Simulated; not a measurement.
LaCp2F(THF) (C14H18FLaO). Total charge 0; singlet. Geometry PBE-D4/def2-SVP.

Cartesian coordinates in Å:
```
La 1.234 -0.380 0.236
C 3.183 1.675 0.354
C 3.057 1.229 1.706
C 1.785 1.641 2.189
C 1.125 2.350 1.138
C 1.992 2.380 0.010
H 4.064 1.545 -0.290
H 3.812 0.671 2.278
H 1.389 1.459 3.197
H 0.140 2.834 1.208
H 1.789 2.868 -0.953
C 2.085 -1.685 -2.131
C 1.927 -0.320 -2.521
C 0.533 -0.025 -2.530
C -0.169 -1.209 -2.148
C 0.790 -2.236 -1.907
H 3.038 -2.229 -2.051
H 2.734 0.374 -2.792
H 0.080 0.934 -2.821
H -1.261 -1.325 -2.098
H 0.573 -3.270 -1.606
F 1.421 -2.082 1.604
O -1.249 -0.196 0.856
C -1.951 -1.400 1.286
C -3.424 -1.003 1.307
C -3.499 0.008 0.152
C -2.184 0.770 0.310
H -1.537 -1.706 2.267
H -1.748 -2.211 0.550
H -4.096 -1.873 1.173
H -3.684 -0.515 2.270
H -3.526 -0.520 -0.825
H -4.382 0.675 0.203
H -1.770 1.155 -0.645
H -2.272 1.617 1.026
```

In the def2 sets La takes a core potential; there is no spin–orbit coupling. Single mean-field runs in def2-TZVP are fitted with def2-universal-jkfit.

**Question.** Estimate the orbital energies around the gap (eV) with PBE-D4/def2-SVP, revPBE-D4/def2-TZVP, BLYP-D4/def2-TZVP, r2SCAN-D4/def2-TZVP, BHLYP-D4/def2-TZVP.

**Answer.** 
```tsv
orbital	PBE-D4/def2-SVP	revPBE-D4/def2-TZVP	BLYP-D4/def2-TZVP	r2SCAN-D4/def2-TZVP	BHLYP-D4/def2-TZVP
HOMO−9	-8.60	-8.57	-8.50	-8.95	-11.54
HOMO−8	-8.50	-8.48	-8.32	-8.89	-11.30
HOMO−7	-7.52	-7.50	-7.52	-7.96	-11.15
HOMO−6	-7.35	-7.35	-7.40	-7.84	-11.09
HOMO−5	-7.31	-7.29	-7.34	-7.78	-10.98
HOMO−4	-7.04	-7.01	-7.01	-7.40	-10.24
HOMO−3	-5.54	-5.49	-5.37	-5.74	-7.36
HOMO−2	-5.44	-5.40	-5.29	-5.65	-7.32
HOMO−1	-5.20	-5.16	-5.05	-5.41	-7.00
HOMO	-5.11	-5.07	-4.95	-5.31	-6.89
LUMO	-1.07	-1.01	-1.05	-0.98	0.40
LUMO+1	-0.59	-0.60	-0.62	-0.49	0.70
LUMO+2	-0.43	-0.50	-0.50	-0.02	1.04
LUMO+3	0.02	0.01	-0.02	0.22	1.30
LUMO+4	0.18	0.14	0.12	0.54	1.36
LUMO+5	0.26	0.27	0.28	0.67	1.64
```

Wall times with 35 atoms in the input: PBE-D4/def2-SVP single point, 5.5 s; revPBE-D4/def2-TZVP single point, 6.5 s; BLYP-D4/def2-TZVP single point, 7.5 s; BHLYP-D4/def2-TZVP single point, 9 s; r2SCAN-D4/def2-TZVP single point, 11 s. They ran on one NVIDIA H100 GPU, with 2 threads of AMD EPYC 7R13. Launch command: `dft run in.yaml --threads 2 --pin off --events-out ev --progress --plain --max-ram 32768MiB --backend cuda --devices 0, --max-vram 18GiB`. This isn't a like-for-like benchmark. The hosts and some GPUs were shared, so the times are rough. The program was a development build.
